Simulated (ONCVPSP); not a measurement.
**What one change does to a pseudopotential (Po, ONCV)**

- Element: polonium
- Generator: ONCVPSP 4.0.1
- Type: optimised norm-conserving Vanderbilt (ONCV)
- Functional: LDA (Perdew-Wang 92)
- Relativity: scalar-relativistic
- Frozen core: [Kr] 4d10 4f14
- Valence charge: 24
- Reference configuration: 5s2 5p6 5d10 6s2 6p2.5 (charge +1.5)
- Partial waves: 5s+6s: rc 1.45 bohr, ncon 5, nbas 10, qcut 7 1/bohr, 2 projectors; 5p+6p: rc 1.55 bohr, ncon 3, nbas 8, qcut 7.1 1/bohr, 3 projectors, debl 2.2 Ha; 5d: rc 1.70 bohr, ncon 3, nbas 8, qcut 11.2 1/bohr, 3 projectors, debl 3.4 Ha
- Local potential: polynomial inside 1.10 bohr (lpopt 5, dvloc0 6 Ha)
- Core correction: none

All-electron outer shells of the reference configuration (LDA (PZ), scalar-relativistic, ld1.x):

```json
{"shell": "4d", "level (eV)": "-472.21", "outermost node (bohr)": "0.18", "outermost maximum (bohr)": "0.38"}
{"shell": "4f", "level (eV)": "-186.93", "outermost node (bohr)": "–", "outermost maximum (bohr)": "0.34"}
{"shell": "5s", "level (eV)": "-185.53", "outermost node (bohr)": "0.43", "outermost maximum (bohr)": "0.76"}
{"shell": "5p", "level (eV)": "-119.66", "outermost node (bohr)": "0.47", "outermost maximum (bohr)": "0.83"}
{"shell": "5d", "level (eV)": "-46.64", "outermost node (bohr)": "0.50", "outermost maximum (bohr)": "0.99"}
{"shell": "6s", "level (eV)": "-29.73", "outermost node (bohr)": "0.95", "outermost maximum (bohr)": "1.77"}
{"shell": "6p", "level (eV)": "-17.26", "outermost node (bohr)": "1.10", "outermost maximum (bohr)": "2.19"}
```

Change: s: qcut 5; p: qcut 5.1; d: qcut 8.

Cutoffs: the cutoffs (Ha) at which the residual kinetic energy of the hardest occupied pseudo-wave falls to 1 and 0.1 mHa per electron; they do not see the model core or the augmentation charge, which bear on the density cutoff. Errors are all-electron minus pseudo energies relative to the spin-unpolarised reference configuration.

Task: How do hardness, ghosts and transferability respond?

Result: The potential gets harder (30 Ha and 129 Ha → 88 Ha and 166 Ha); of the 4 tests that both files solve, the error grows in 1 and shrinks in 0 by more than 15 % and 0.3 meV (median size 5.8 → 5.6 meV); neither file shows a bound ghost.

```csv
quantity,base,changed
"cutoff, loose",30 Ha,88 Ha
"cutoff, tight",129 Ha,166 Ha
loose cutoff by channel,"s 27 Ha, p 20 Ha, d 30 Ha","s 88 Ha, p 85 Ha, d 25 Ha"
bound ghosts,none,none
GHOST(+) flags under 300 eV,s at 259.9 eV,none
"error for 5s2 5p6 5d10 6s2 6p4, meV [ΔE -17.03 eV]",+7.1,+7.0
"error for 5s2 5p6 5d10 6s2 6p3, meV [ΔE -7.61 eV]",+3.3,+3.2
"error for 5s2 5p6 5d10 6s2 6p2, meV [ΔE 9.67 eV]",-4.4,-4.3
"error for 5s1 5p6 5d10 6s2 6p4, meV [ΔE 163.48 eV]",-607,-846
s: phases at 1.47 bohr within 0.05 rad from the reference energy up to (Ha; the scan ends near 5),to the end of the scan,to the end of the scan
p: phases at 1.57 bohr within 0.05 rad from the reference energy up to (Ha; the scan ends near 5),to the end of the scan,to the end of the scan
d: phases at 1.72 bohr within 0.05 rad from the reference energy up to (Ha; the scan ends near 5),to the end of the scan,to the end of the scan
```

The phases are scanned on a grid, which can step over a narrow ghost, so a range of agreement may be shorter than given.

Timing: of two timed runs behind this, the shorter needed 6.7 s of wall time and the longer 6.8 s, on one thread (processor not recorded).
